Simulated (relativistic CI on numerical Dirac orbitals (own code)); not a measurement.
**Cn41+: sensitivity of the levels to the model**

Base calculation: Dirac-Coulomb-Breit CI, KLI orbitals optimised for each configuration, model QED (radiative potential, 1s self-energy scaled to tabulated hydrogen-like ionisation energies up to Z = 110 and extrapolated), unscaled Slater integrals.

CI space (outside the closed core [Kr] 4d10 4f14): 5s²5p⁶5d³, 5s²5p⁶5d²5f, 5s²5p⁵5d⁴, 5s²5p⁶5d²5g, 5s²5p⁶5d²6s, 5s²5p⁵5d³5f, 5s5p⁶5d⁴, 5s²5p⁶5d5f6s, 5s²5p⁶5d²6p, 5s²5p⁵5d³5g, 5s5p⁶5d³5f, 5s²5p⁶5d5f5g, 5s²5p⁶5d6s6p, 5s²5p⁶5d²6d, 5s5p⁶5d³5g, 5s²5p⁶5d²7s, 5s²5p⁶5d²6g, 5s5p⁶5d³6s, 5s²5p⁶5d²7d, 5s²5p⁶5d²8s, 5s²5p⁶5d²8d, 5s²5p⁶5d5f², 5s²5p⁶5f³, 5s²5p⁶5f²5g, 5s²5p⁶5f²6s, 5s²5p⁵5d5f³, 5s²5p⁶5d6s², 5s²5p⁶5f6s², 5s²5p⁶5g6s², 5s²5p⁵5d5f6s², 5s²5p⁶5d6p², 5s²5p⁶5f6p², 5s²5p⁶5g6p², 5s²5p⁶6s6p², 5s²5p⁵5d5f6p². Double excitations out of closed p, d and f shells are left out; levels of such configurations are missing from the list, as are those of other unlisted configurations, and high levels can miss mixing partners. These lack a partner that the ground configuration has and come out too high: 5s²5p⁶5d²6p, 5s²5p⁵5d³5g, 5s5p⁶5d³5f, 5s²5p⁶5d²6d, 5s5p⁶5d³5g.

The lowest level and the first level of each name with at least 55 % of one term (blank where a level has no safe partner in the second run):

| Level | Base (cm⁻¹) | Shift (cm⁻¹) |
| --- | --- | --- |
| 5s²5p⁶5d³ ²D3/2 | 0 | 0 |
| 5s²5p⁶5d³ ⁴F5/2 | 301163 | +2562 |
| 5s²5p⁶5d³ ⁴P1/2 | 331155 | -413 |
| 5s²5p⁶5d³ ⁴F7/2 | 627172 | +2546 |
| 5s²5p⁶5d³ ²P1/2 | 661853 | -719 |
| 5s²5p⁶5d³ ²H11/2 | 667722 | -1257 |
| 5s²5p⁶5d³ ²F7/2 | 690088 | -3530 |
| 5s²5p⁵5d⁴ ²I°13/2 | 2039839 | -963 |

At this charge energies of transitions that change n are usually good to better than 1 %, and those within a shell (Δn = 0) to a few per cent.

Question: One thing was changed in a second run, which moved the levels as shown. Which?
A. valence Slater integrals scaled by 0.9
B. configuration mixing switched off
C. QED terms removed
D. Breit term removed

Answer: A. Valence Slater integrals scaled by 0.9. Scaling acts on the splittings between terms and on the mixing, and leaves the fine structure of pure LS terms nearly alone; in jj coupling it moves the levels of one term differently.

LS names give the leading component of a level, which can be under half, so a name can repeat, a term be missing and a line seem to break the LS rules.

Two timed runs behind this took 15 s of wall time each, on one thread of Intel Xeon Platinum 8488C (Sapphire Rapids). The hosts were shared with other jobs, which can slow a run.
